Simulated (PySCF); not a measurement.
# MNa anions for M along the halogens

PBE0 with double-zeta basis sets in PySCF, for the lowest determinant that a PBE0 search found; no spin–orbit coupling. De refers to high-spin ground-configuration atoms (the charge goes to the atom of lower measured ionisation energy or higher electron affinity, which is not always the lowest computed limit). A positive dipole points towards Na; it is taken about the centre of mass and depends on that origin.

```csv
M,basis,charged atom,state (unpaired electrons),Re (Å),ωe (cm⁻¹),De (eV),μ (D)
F,def2-SVPD,F−,doublet (σ ↑),2.026,425,1.97,-2.46
Cl,def2-SVPD,Cl−,doublet (σ ↑),2.524,264,1.27,-3.36
Br,aug-cc-pVDZ/aug-cc-pVDZ-PP,Br−,doublet (σ ↑),2.691,206,1.12,-6.34
I,aug-cc-pVDZ/aug-cc-pVDZ-PP,I−,doublet (σ ↑),2.949,169,0.92,-6.94
At,aug-cc-pVDZ/aug-cc-pVDZ-PP,At−,doublet (σ ↑),3.045,154,n/a,-7.56
```

The shortest bond is that of NaF⁻ (2.026 Å), the longest that of NaAt⁻ (3.045 Å).

The rows differ in basis set, which adds steps of its own.

Down a group the atoms grow and get heavier, so bonds lengthen and wavenumbers fall; this series shows no clear exception.

Spin–orbit coupling is left out. For an ion De counts to the pair picked by the measured ionisation energies or electron affinities, which need not be the lowest pair at this level. The highest Kohn–Sham level is positive in some of these anions. Much of that is self-interaction error, but it also means that the finite basis helps to hold the extra electron. States were picked by a PBE0 search and need not be the measured ground states.
